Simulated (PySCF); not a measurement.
H₂O₂Zn (SMILES [OH][Zn][OH]), singlet, geometry from GFN2-xTB (such geometries of metal compounds can be far from the true shape).

The PySCF input:
```python
from pyscf import gto, scf, dft

mol = gto.M(
    atom='''
Zn   -0.00043581    0.16948187    0.03107190
O     1.25323209   -0.15772531   -1.08183775
H     1.82660149    0.51561231   -1.44172741
O    -1.25144443   -0.53747576    0.95438330
H    -1.82782845   -0.03845981    1.52920600
''',
    basis='aug-cc-pvdz',
    verbose=4,
)

mf = dft.RKS(mol)
mf.xc = 'camb3lyp'
mf = mf.density_fit(auxbasis='def2-universal-jkfit')
mf.kernel()
mf.analyze()
```

### Question
Predict the total energy from PySCF with DF-CAMB3LYP/aug-cc-pVDZ.

### Answer
-1931.2094 Eh

### Question
Give the nuclear repulsion energy at the level DF-CAMB3LYP/aug-cc-pVDZ.

### Answer
183.5932 Eh

### Question
What HOMO energy does DF-CAMB3LYP/aug-cc-pVDZ give?

### Answer
-9.67 eV

### Question
Estimate the dipole moment that DF-CAMB3LYP/aug-cc-pVDZ returns for this input.

### Answer
3.58 D

### Question
What is the computed number of basis functions (DF-CAMB3LYP/aug-cc-pVDZ)?

### Answer
123

### Question
Predict the HOMO-LUMO gap from DF-CAMB3LYP/aug-cc-pVDZ.

### Answer
8.77 eV
